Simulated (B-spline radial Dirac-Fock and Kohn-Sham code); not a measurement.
**How the binding energies of Tb³⁺ add up**

System: terbium as Tb³⁺ in the configuration 1s2 2s2 2p6 3s2 3p6 3d10 4s2 4p6 4d10 4f8 5s2 5p6, inside a Watson sphere of charge -3 and radius 2.4 Å (a model of the Madelung potential; inside it an electron's potential energy is raised by 18.0 eV); nuclear rms radius 5.06 fm (A = 159).

Calculated with an atomic code on a B-spline grid, using Dirac-Fock energy differences between relaxed states, corrected for Breit and QED terms. The model has no electron correlation. Energies are counted from the vacuum level.

All terms are in eV, carry their sign (relaxation lowers the binding energy) and add up to the binding energy; ⟨r⟩ is the mean radius of the orbital in the initial state.

```tsv
subshell	−ε (Koopmans)	relaxation	Gaunt	retardation	QED	binding energy	⟨r⟩ (bohr)
K	52319.1	-78.25	-163.85	14.32	-77.46	52013.8	0.022
L1	8805.1	-44.84	-16.87	1.13	-10.63	8733.9	0.091
L2	8347.3	-48.90	-29.40	3.24	0.36	8272.6	0.076
L3	7598.8	-46.71	-20.70	4.14	-0.79	7534.7	0.083
M1	2016.9	-23.67	-2.82	0.15	-2.37	1988.2	0.238
M2	1817.9	-24.44	-5.13	0.51	0.04	1788.9	0.228
M3	1660.4	-23.40	-3.40	0.72	-0.18	1634.1	0.241
M4	1322.1	-25.56	-2.00	0.15	0.20	1294.9	0.214
M5	1288.2	-25.17	-1.27	0.17	0.11	1262.0	0.218
N1	435.9	-9.19	-0.55	0.03	-0.55	425.7	0.541
N2	356.1	-8.90	-1.01	0.10	0.02	346.3	0.553
N3	320.6	-8.22	-0.61	0.15	-0.03	311.9	0.581
N4	187.9	-7.61	-0.23	0.02	0.05	180.1	0.617
N5	181.3	-7.37	-0.08	0.02	0.03	173.9	0.628
N6,7	27.24	-5.21	0.14	-0.02	0.02	22.17	0.809
O1	69.62	-1.12	-0.08	0.00	-0.09	68.33	1.321
O2	44.69	-0.95	-0.12	0.01	0.01	43.63	1.459
O3	39.59	-0.80	-0.06	0.02	0.00	38.74	1.542
```

For the deepest level, K (1s), the Breit terms make up -0.287 % of the binding energy, QED -0.149 % and orbital relaxation -0.150 %.

Spin-orbit splittings: 2p 737.9 eV, 3p 154.8 eV, 3d 32.89 eV, 4p 34.38 eV, 4d 6.17 eV, 5p 4.89 eV.
